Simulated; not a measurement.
BF3H2S. Total charge 0; spin multiplicity 1. The bonds changed during the relaxation, so this is another structure than the one it started from.

```csv
atom,x (Å),y (Å),z (Å)
F1,1.296,1.414,-0.344
B2,0.776,0.722,0.648
F3,-0.363,1.114,1.186
F4,1.493,-0.205,1.250
S5,-0.489,-1.143,-1.094
H6,-1.419,-0.268,-1.507
H7,-1.294,-1.634,-0.138
```

List the harmonic frequencies (cm⁻¹, unscaled) at PBE0-D4/def2-TZVP. (An estimate is asked.)

The calculation gave: 40, 80, 103, 110, 277, 301, 471, 473, 604, 875, 1206, 1450, 1460, 2721, 2736.

Is this a minimum?

Yes, all 15 modes are real.

Give the ideal-gas thermochemistry at 298.15 K and 1 bar (rigid rotor, harmonic oscillator; point group Cs, symmetry number 1).

Zero-point energy 77.2 kJ/mol; H(298) − E = 99.4 kJ/mol; entropy 367.5 J/(mol·K), of which translation 166.5, rotation 113.5, vibration 87.5; G(298) − E = -10.2 kJ/mol. Modes under 100 cm⁻¹ are hindered rotations or soft bends, so the harmonic entropy is rough.

Wall times of runs on this molecule (7 atoms): PBE0-D4/def2-TZVP relaxation, 39 s; PBE0-D4/def2-TZVP vibrational analysis, 2.6 min. They ran on 2 threads (processor not recorded). The program was a development build.
